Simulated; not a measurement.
`C[CH]1[GeH2][B]1F`. Charge 0, multiplicity 1.

| atom | x (Å) | y (Å) | z (Å) |
| --- | --- | --- | --- |
| C1 | 1.500 | 0.251 | -0.442 |
| C2 | 0.049 | -0.149 | -0.499 |
| Ge3 | -1.552 | -0.562 | 0.954 |
| B4 | -1.114 | 0.775 | -0.443 |
| F5 | -1.244 | 2.085 | -0.552 |
| H6 | 1.628 | 1.228 | 0.028 |
| H7 | 2.098 | -0.474 | 0.116 |
| H8 | 1.921 | 0.316 | -1.450 |
| H9 | -0.128 | -1.147 | -0.903 |
| H10 | -1.783 | -2.059 | 0.736 |
| H11 | -1.376 | -0.265 | 2.455 |

List the harmonic frequencies (cm⁻¹, unscaled) at PBE0-D4/def2-TZVP. (An estimate is asked.)

The calculation gave: 114, 161, 177, 225, 350, 388, 480, 523, 581, 648, 774, 858, 873, 986, 1042, 1141, 1308, 1396, 1473, 1484, 1507, 2130, 2173, 3038, 3100, 3121, 3137.

Is this a minimum?

Yes, all 27 modes are real.

Give the ideal-gas thermochemistry at 298.15 K and 1 bar (rigid rotor, harmonic oscillator; point group C1, symmetry number 1).

Zero-point energy 198.5 kJ/mol; H(298) − E = 219.5 kJ/mol; entropy 348.4 J/(mol·K), of which translation 169.8, rotation 114.9, vibration 63.7; G(298) − E = 115.6 kJ/mol.

Wall-clock times of runs on this molecule (11 atoms): PBE0-D4/def2-TZVP relaxation, 17 s; PBE0-D4/def2-TZVP vibrational analysis, 78 s. They ran on 4 threads of AMD EPYC 9R45. The hosts were shared, so the times are rough. The program was a development build.
